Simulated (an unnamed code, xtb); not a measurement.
**Relative energy of two conformers of GaH3N2**

Structure a: `N[NH][Ga]`, a singlet. Structure b: `N[NH][Ga]`, a singlet. Both are isolated molecules in the gas phase, relaxed with B3LYP-D3(BJ)/6-311G**.

a (Å):

```xyz
6

Ga   -0.3808    0.6202    2.1066
N    -1.2161   -0.0415   -0.2405
N    -0.2536    0.9078    0.2322
H    -1.9796    0.4038   -0.7412
H     0.2125    1.4471   -0.4913
H    -0.7964   -0.7481   -0.8375
```

b (Å):

```yaml
atoms:
  - { symbol: Ga, position_ang: [0.0191, 0.5598, -1.2984] }
  - { symbol: N, position_ang: [-1.5990, 2.6328, 0.0499] }
  - { symbol: N, position_ang: [-0.6471, 1.5536, 0.1702] }
  - { symbol: H, position_ang: [-2.4512, 2.2899, -0.3830] }
  - { symbol: H, position_ang: [-1.2175, 3.3599, -0.5477] }
  - { symbol: H, position_ang: [-0.4154, 1.4382, 1.1499] }
```

**Question.** Estimate which is lower in electronic energy at CCSD(T)/def2-TZVPP, and by roughly how much.

**Answer.** The CCSD(T)/def2-TZVPP calculation puts structure a lower, by 2.3 kcal/mol.

Level by level:

| level | geometry | E(b) − E(a) (kcal/mol) | departure from the last row (kcal/mol) | job, with rough time for the two |
| --- | --- | --- | --- | --- |
| B3LYP-D3(BJ)/6-311G** | B3LYP-D3(BJ)/6-311G** | +2.6 | +0.3 | optimisation, 24 s |
| HF/def2-TZVPP | B3LYP-D3(BJ)/6-311G** | +2.6 | +0.3 | part of the CCSD(T) run |
| MP2/def2-TZVPP | B3LYP-D3(BJ)/6-311G** | +2.6 | +0.3 | part of the CCSD(T) run |
| CCSD(T)/def2-TZVPP | B3LYP-D3(BJ)/6-311G** | +2.3 |  | single point, 26 s |

None of the levels shown reverses the order. The largest departure from CCSD(T)/def2-TZVPP is that of B3LYP-D3(BJ)/6-311G**, 0.3 kcal/mol. Levels run at GFN2-xTB geometries aren't shown.

With harmonic frequencies from B3LYP-D3(BJ)/6-311G** (ideal gas, rigid rotor, one conformer each, 400 K, 1 atm): on the last row, ΔE + ΔZPE = +2.2, ΔH = +2.4, ΔG = +1.9 kcal/mol.

The correlated steps freeze 11 core orbitals; the filled d shell of Ga is correlated, in a basis made for valence electrons. Programs: unnamed code; the last row on 2 threads of Intel(R) Xeon(R) 6975P-C (Granite Rapids) on a shared host.
